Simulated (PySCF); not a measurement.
Field gradients from PBE0/pcSseg-1 densities (PySCF, non-relativistic) at GFN2-xTB geometries, isolated species, one conformer each; χzz is the principal value of largest magnitude, with Q(14N) = 0.02044 b, Q(17O) = −0.0256 b. GFN2-xTB bond lengths can be off by several hundredths of an ångström, more for odd bonds, and the gradients follow them. The basis is small and wasn't made for field gradients, so the couplings can be 20 % off.

Question: These 14N couplings (χzz in MHz, η) are listed in rising order: (-6.889, 0.18); (-6.535, 0.30); (-5.961, 0.22); (-5.010, 0.58); (-4.763, 0.49); (-2.672, 0.24). Assign them to: the pyrrole-type nitrogen of `Cn1ccpc1[SiH3]`; N7 (pyridine-type nitrogen) in `[CH3:1][c:2]1[cH:3][c:4]([CH:5]=[O:6])[n:7][n:8][n:9]1`; N6 (pyridine-type nitrogen) in `[CH3:1][C:2](=[O:3])[c:4]1[cH:5][n:6][n:7][cH:8][n:9]1`; the imine nitrogen of `C=NC(=O)CCCC`; N5 (pyridine-type nitrogen) in `[CH2:1]=[CH:2][CH2:3][n:4]1[n:5][cH:6][p:7][c:8]1[F:9]`; N4 (pyridine-type nitrogen) in `[CH3:1][c:2]1[n:3][n:4][n:5][cH:6][c:7]1[CH:8]=[O:9]`.

Answer: -6.889 MHz, η 0.18: N4 (pyridine-type nitrogen) in `[CH3:1][c:2]1[n:3][n:4][n:5][cH:6][c:7]1[CH:8]=[O:9]`; -6.535 MHz, η 0.30: N6 (pyridine-type nitrogen) in `[CH3:1][C:2](=[O:3])[c:4]1[cH:5][n:6][n:7][cH:8][n:9]1`; -5.961 MHz, η 0.22: N7 (pyridine-type nitrogen) in `[CH3:1][c:2]1[cH:3][c:4]([CH:5]=[O:6])[n:7][n:8][n:9]1`; -5.010 MHz, η 0.58: N5 (pyridine-type nitrogen) in `[CH2:1]=[CH:2][CH2:3][n:4]1[n:5][cH:6][p:7][c:8]1[F:9]`; -4.763 MHz, η 0.49: the imine nitrogen of `C=NC(=O)CCCC`; -2.672 MHz, η 0.24: the pyrrole-type nitrogen of `Cn1ccpc1[SiH3]`.

Question: These 17O couplings (χzz in MHz, η) are listed in rising order: (9.528, 0.02); (10.57, 0.20); (12.61, 0.57). Assign them to: the amide oxygen of `C=C[C@@H](CC)C(N)=O`; the aldehyde oxygen of `Cc1nnncc1C=O`; the carbonyl oxygen of `C=NC(=O)CCCC`.

Answer: 9.528 MHz, η 0.02: the amide oxygen of `C=C[C@@H](CC)C(N)=O`; 10.57 MHz, η 0.20: the carbonyl oxygen of `C=NC(=O)CCCC`; 12.61 MHz, η 0.57: the aldehyde oxygen of `Cc1nnncc1C=O`.

All sites together:

```
nucleus                                                                                   site  Vzz (au)     η  χzz (MHz)
    14N                                            the pyrrole-type nitrogen of Cn1ccpc1[SiH3]    -0.556  0.24     -2.672
    14N  N7 (pyridine-type nitrogen) in [CH3:1][c:2]1[cH:3][c:4]([CH:5]=[O:6])[n:7][n:8][n:9]1    -1.241  0.22     -5.961
    14N  N6 (pyridine-type nitrogen) in [CH3:1][C:2](=[O:3])[c:4]1[cH:5][n:6][n:7][cH:8][n:9]1    -1.361  0.30     -6.535
    14N                                                     the imine nitrogen of C=NC(=O)CCCC    -0.992  0.49     -4.763
    14N  N5 (pyridine-type nitrogen) in [CH2:1]=[CH:2][CH2:3][n:4]1[n:5][cH:6][p:7][c:8]1[F:9]    -1.043  0.58     -5.010
    14N    N4 (pyridine-type nitrogen) in [CH3:1][c:2]1[n:3][n:4][n:5][cH:6][c:7]1[CH:8]=[O:9]    -1.434  0.18     -6.889
    17O                                                the amide oxygen of C=C[C@@H](CC)C(N)=O    -1.584  0.02      9.528
    17O                                                    the aldehyde oxygen of Cc1nnncc1C=O    -2.097  0.57      12.61
    17O                                                    the carbonyl oxygen of C=NC(=O)CCCC    -1.757  0.20      10.57
```

Cost: 7 timed runs behind this (PBE0/pcSseg-1 NMR shielding; inputs of 14 to 19 atoms) needed 21 to 72 s of wall time each (median 42 s), on one thread of Arm Neoverse N1 (where recorded). Some hosts were shared with other jobs, which can slow a run.
